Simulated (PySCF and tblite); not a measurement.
Values are calculated unless marked as measured or tabulated.
¹⁹F shifts (ppm against CFCl3, high frequency positive) of molecules with one F atom, averaged over conformers at 298.15 K: GIAO WP04/pcSseg-1 (IEF-PCM, chloroform) on PBE0-D3(BJ)/def2-SVP geometries, unscaled (PySCF, tblite).

Task: Order them from the most to the least shielded.
A. FCCc1ccccc1 (F bonded to C that bears C, F, H, H)
B. CC(C)(F)c1ccccc1 (F bonded to C that bears C, C, C, F)
C. C[C@H](F)c1ccccc1 (F bonded to C that bears C, C, F, H)
D. COc1ccccc1F (F bonded to C that bears C, C, F)
E. Nc1cccc(F)c1 (F bonded to C that bears C, C, F)

Result: A (-227 ppm), C (-206 ppm), B (-176 ppm), D (-141 ppm), E (-120 ppm).

Absolute values at such a level can be off by tens of ppm, and so can differences between unlike surroundings.

For scale, the study of FCCc1ccccc1 took 5 min on 1 thread of Arm Neoverse V1, shared host (rough), launched as `OMP_NUM_THREADS=1 python ens_run.py task.json out`.
